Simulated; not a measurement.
The numbers below are computed, except where a source is named.
Task: All-electron atom: Cf XXXIII in [Kr] 4d10 4f14 5s2 5p4. Code: a radial shooting solver on a logarithmic mesh with Libxc functionals. Model: scalar-relativistic Kohn-Sham, PBEsol, spin-polarised, spherical densities, finite nucleus; open shells are filled with parallel spins first (spin-orbit coupling, left out, can overturn this in heavy ions); Fermi nuclear charge, rms radius 5.84 fm (estimated from 0.836 A^(1/3) + 0.57 fm). Some entries of the table are withheld. Estimate them.

orbital  occ.  eigenvalue (hartree)  r(max) (bohr)
1s up       1             -5013.357       0.007215
1s down     1             -5013.327       0.007215
2s up       1             -989.6926        0.04371
2s down     1             -989.6758        0.04371
2p up       3             -809.8302        0.03806
2p down     3             -809.8062        0.03806
3s up       1             -280.6342         0.1242
3s down     1             -280.6150         0.1242
3p up       3             -231.3743         0.1285
3p down     3             -231.3535         0.1285
3d up       5             -192.7649         0.1053
3d down     5             -192.7449         0.1053
4s up       1             -98.65180         0.2747
4s down     1             -98.62069         0.2747
4p up       3             -82.43375         0.2961
4p down     3             -82.39982         0.2961
4d up       5             -67.62499         0.2977
4d down     5             -67.58660         0.2977
4f up       7             -52.58787         0.2535
4f down     7             -52.54844         0.2535
5s up       1                   (1)         0.5445
5s down     1                   (2)         0.5436
5p up       3             -40.13180         0.5959
5p down     1             -39.93632         0.5951

Result: 
(1) 5s up eigenvalue (hartree): -46.03514
(2) 5s down eigenvalue (hartree): -45.85439

The calculation behind this took 0.23 s of wall time on one thread (processor not recorded).
